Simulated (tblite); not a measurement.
C₆H₁₇BNP.
SMILES with atom numbers: `[CH3:1][N+:2]1([CH3:3])[CH2:4][CH2:5][CH2:6][CH2:7][B@@H-:8]1[PH2:9]` (hydrogens: H10, H11, H12 on C1; H13, H14, H15 on C3; H16, H17 on C4; H18, H19 on C5; H20, H21 on C6; H22, H23 on C7; H24 on B8; H25, H26 on P9)

Computed with GFN2-xTB (tblite), gas phase: L-BFGS steps from a force-field or distance-geometry start until the largest atomic force falls under 0.01 eV/Å.

Step 1: E = -767.2690 eV
```
atom  x, y, z in Å  |  force x, y, z in eV/Å
C1     -1.6238   -0.1191    0.9252   -0.163  -0.105  -0.057
N2     -0.7991   -0.0446   -0.3091   -0.393  -0.295   0.040
C3     -1.6673    0.3782   -1.4330   -0.191  -0.151   0.033
C4     -0.2373   -1.3906   -0.6350    0.092  -0.185   0.241
C5      0.8087   -1.9047    0.3749    0.131   0.183  -0.015
C6      2.0010   -0.9394    0.4772    0.007   0.056   0.160
C7      1.5383    0.4719    0.8638    0.032  -0.170   0.121
B8      0.4148    1.0158   -0.1583    0.575   0.190  -0.193
P9     -0.2060    2.7836    0.4331    0.071   0.610  -0.348
H10    -1.0211   -0.3052    1.8264   -0.021   0.106  -0.549
H11    -2.3698   -0.9255    0.8406    0.216   0.122  -0.060
H12    -2.1791    0.8169    1.0935    0.409  -0.183  -0.230
H13    -2.1437    1.3481   -1.2220    0.392  -0.278   0.038
H14    -1.0935    0.4606   -2.3710   -0.123  -0.006   0.540
H15    -2.4747   -0.3524   -1.5868    0.160   0.043   0.039
H16     0.2379   -1.3692   -1.6282   -0.121   0.310   0.310
H17    -1.0532   -2.1297   -0.6904   -0.019   0.220   0.031
H18     1.1781   -2.8870    0.0299   -0.263   0.314   0.075
H19     0.3590   -2.0526    1.3711    0.114   0.094  -0.370
H20     2.7070   -1.3092    1.2332   -0.069  -0.084  -0.209
H21     2.5222   -0.8976   -0.4932   -0.185  -0.026   0.302
H22     1.1656    0.4720    1.8971    0.256  -0.078  -0.036
H23     2.4080    1.1535    0.8279   -0.324  -0.323   0.144
H24     0.9106    1.1511   -1.2231   -0.056  -0.138  -0.455
H25     1.1028    3.3522    0.4520   -0.755  -0.255  -0.163
H26    -0.5064    3.2456   -0.8825    0.228   0.031   0.612
```

Step 2: E = -767.3625 eV
```
atom  x, y, z in Å  |  force x, y, z in eV/Å
C1     -1.6305   -0.1221    0.9243    0.203  -0.059  -0.272
N2     -0.8111   -0.0548   -0.3070    0.073   0.044  -0.057
C3     -1.6753    0.3756   -1.4342    0.210  -0.342   0.376
C4     -0.2347   -1.3978   -0.6266   -0.039   0.229   0.030
C5      0.8118   -1.9002    0.3735    0.093   0.240   0.055
C6      2.0039   -0.9382    0.4833   -0.272   0.040  -0.058
C7      1.5393    0.4676    0.8693   -0.107  -0.160  -0.170
B8      0.4330    1.0219   -0.1651    0.094   0.084  -0.009
P9     -0.2034    2.8030    0.4220   -0.217  -0.037   0.103
H10    -1.0219   -0.3019    1.8097    0.130   0.024  -0.237
H11    -2.3622   -0.9209    0.8388   -0.140  -0.191  -0.045
H12    -2.1662    0.8104    1.0865    0.145   0.144  -0.152
H13    -2.1312    1.3383   -1.2212    0.137   0.086   0.132
H14    -1.0976    0.4603   -2.3541    0.068  -0.008   0.168
H15    -2.4688   -0.3504   -1.5853   -0.182  -0.184  -0.050
H16     0.2345   -1.3599   -1.6195   -0.071   0.252   0.229
H17    -1.0531   -2.1222   -0.6896   -0.112  -0.025   0.048
H18     1.1700   -2.8769    0.0324   -0.103   0.055  -0.031
H19     0.3625   -2.0498    1.3598    0.012   0.071  -0.079
H20     2.7037   -1.3110    1.2256    0.151  -0.189   0.074
H21     2.5164   -0.8985   -0.4840   -0.059   0.014   0.107
H22     1.1737    0.4696    1.8947    0.089  -0.075   0.205
H23     2.3976    1.1434    0.8320    0.010  -0.089   0.140
H24     0.9086    1.1470   -1.2360    0.002  -0.139  -0.445
H25     1.0798    3.3442    0.4473   -0.276   0.005  -0.179
H26    -0.4997    3.2461   -0.8636    0.160   0.210   0.115
```

Step 3: E = -767.3899 eV
```
atom  x, y, z in Å  |  force x, y, z in eV/Å
C1     -1.6297   -0.1237    0.9199    0.152  -0.040  -0.211
N2     -0.8129   -0.0573   -0.3069    0.193   0.107  -0.038
C3     -1.6749    0.3703   -1.4292    0.157  -0.231   0.283
C4     -0.2349   -1.3965   -0.6233   -0.075   0.219  -0.003
C5      0.8136   -1.8956    0.3736   -0.011   0.126   0.028
C6      2.0015   -0.9375    0.4845   -0.141  -0.017  -0.018
C7      1.5377    0.4643    0.8688   -0.098  -0.049  -0.094
B8      0.4396    1.0250   -0.1675   -0.042   0.056  -0.055
P9     -0.2061    2.8076    0.4208   -0.274  -0.221   0.204
H10    -1.0200   -0.3007    1.8015    0.170  -0.007  -0.141
H11    -2.3622   -0.9225    0.8376   -0.144  -0.178  -0.046
H12    -2.1603    0.8107    1.0821    0.101   0.159  -0.143
H13    -2.1255    1.3366   -1.2189    0.104   0.067   0.148
H14    -1.0976    0.4600   -2.3467    0.103  -0.030   0.092
H15    -2.4699   -0.3528   -1.5856   -0.187  -0.187  -0.034
H16     0.2326   -1.3535   -1.6139   -0.034   0.225   0.143
H17    -1.0546   -2.1204   -0.6886   -0.080  -0.036   0.057
H18     1.1662   -2.8731    0.0327   -0.062   0.018  -0.052
H19     0.3637   -2.0479    1.3556   -0.024   0.068   0.033
H20     2.7047   -1.3142    1.2243    0.108  -0.157   0.062
H21     2.5138   -0.8985   -0.4798   -0.017   0.026   0.019
H22     1.1774    0.4678    1.8969    0.046  -0.075   0.171
H23     2.3949    1.1391    0.8353    0.071  -0.051   0.123
H24     0.9080    1.1437   -1.2462   -0.012  -0.131  -0.335
H25     1.0694    3.3421    0.4432   -0.115   0.086  -0.154
H26    -0.4954    3.2495   -0.8568    0.112   0.253  -0.038
```

Step 4: E = -767.4260 eV
```
atom  x, y, z in Å  |  force x, y, z in eV/Å
C1     -1.6267   -0.1269    0.9094    0.004   0.003   0.016
N2     -0.8105   -0.0589   -0.3070    0.196   0.124   0.024
C3     -1.6727    0.3588   -1.4173   -0.032   0.014  -0.042
C4     -0.2372   -1.3907   -0.6181   -0.056   0.070  -0.030
C5      0.8147   -1.8873    0.3736   -0.164  -0.093   0.001
C6      1.9974   -0.9376    0.4872    0.086  -0.060   0.024
C7      1.5332    0.4596    0.8678   -0.006   0.111   0.074
B8      0.4482    1.0312   -0.1737   -0.173  -0.019  -0.140
P9     -0.2169    2.8087    0.4240   -0.225  -0.340   0.164
H10    -1.0128   -0.2992    1.7861    0.177  -0.049  -0.027
H11    -2.3646   -0.9281    0.8346   -0.038  -0.045  -0.058
H12    -2.1487    0.8141    1.0720    0.064   0.089  -0.131
H13    -2.1139    1.3342   -1.2120    0.066  -0.036   0.153
H14    -1.0953    0.4586   -2.3332    0.105  -0.076   0.019
H15    -2.4752   -0.3602   -1.5864   -0.061  -0.093   0.043
H16     0.2294   -1.3384   -1.6029    0.034   0.160  -0.029
H17    -1.0581   -2.1178   -0.6857   -0.001   0.011   0.063
H18     1.1589   -2.8666    0.0320   -0.020  -0.016  -0.074
H19     0.3646   -2.0434    1.3506   -0.074   0.057   0.173
H20     2.7077   -1.3222    1.2228    0.004  -0.080   0.018
H21     2.5097   -0.8980   -0.4737    0.036   0.035  -0.090
H22     1.1841    0.4632    1.9031   -0.027  -0.063   0.055
H23     2.3923    1.1313    0.8429    0.115  -0.011   0.085
H24     0.9064    1.1357   -1.2684   -0.052  -0.099  -0.088
H25     1.0516    3.3414    0.4337    0.026   0.149  -0.065
H26    -0.4867    3.2609   -0.8481    0.017   0.256  -0.139
```

**Question.** Estimate the geometry and energy of step 5. (The exact step hangs on the optimiser's Hessian estimate; all steps are aligned on step 4, rigid shifts and turns removed.)

**Answer.** E = -767.4394 eV, largest force 0.264 eV/Å
```
atom  x, y, z in Å  |  force x, y, z in eV/Å
C1     -1.6253   -0.1282    0.9054   -0.025   0.024   0.095
N2     -0.8066   -0.0576   -0.3067    0.064   0.069   0.024
C3     -1.6723    0.3542   -1.4132   -0.075   0.081  -0.132
C4     -0.2389   -1.3872   -0.6164   -0.008  -0.009  -0.030
C5      0.8126   -1.8853    0.3737   -0.140  -0.119   0.019
C6      1.9968   -0.9384    0.4886    0.098  -0.048   0.018
C7      1.5314    0.4593    0.8685    0.041   0.104   0.089
B8      0.4491    1.0333   -0.1785   -0.144  -0.070  -0.118
P9     -0.2249    2.8039    0.4276   -0.104  -0.242   0.012
H10    -1.0069   -0.2993    1.7791    0.144  -0.058   0.007
H11    -2.3661   -0.9311    0.8324    0.037   0.040  -0.060
H12    -2.1427    0.8170    1.0656    0.050   0.042  -0.107
H13    -2.1079    1.3326   -1.2065    0.036  -0.063   0.135
H14    -1.0927    0.4567   -2.3271    0.085  -0.086  -0.016
H15    -2.4782   -0.3648   -1.5859    0.023  -0.028   0.081
H16     0.2286   -1.3294   -1.5988    0.053   0.115  -0.084
H17    -1.0596   -2.1164   -0.6835    0.023   0.047   0.049
H18     1.1555   -2.8641    0.0304   -0.020  -0.031  -0.068
H19     0.3637   -2.0405    1.3513   -0.079   0.045   0.175
H20     2.7090   -1.3269    1.2225   -0.037  -0.046  -0.003
H21     2.5085   -0.8971   -0.4725    0.039   0.030  -0.096
H22     1.1864    0.4602    1.9066   -0.057  -0.046   0.001
H23     2.3931    1.1278    0.8475    0.111   0.007   0.069
H24     0.9048    1.1307   -1.2792   -0.066  -0.076   0.013
H25     1.0442    3.3435    0.4287   -0.021   0.116  -0.003
H26    -0.4827    3.2699   -0.8464   -0.027   0.205  -0.068
```

The energy changes by -0.0134 eV. The first-order estimate −F·Δx gives -0.0183 eV and the mean of the old and new forces, exact on a quadratic surface, -0.0134 eV. The step makes an angle of 51° with the force vector and moves no atom by more than 0.012 Å.

What follows is the cost of the whole relaxation. On one thread, Intel Xeon at 2.50 GHz (x86_64), no GPU (shared host), this took 2.9 s.
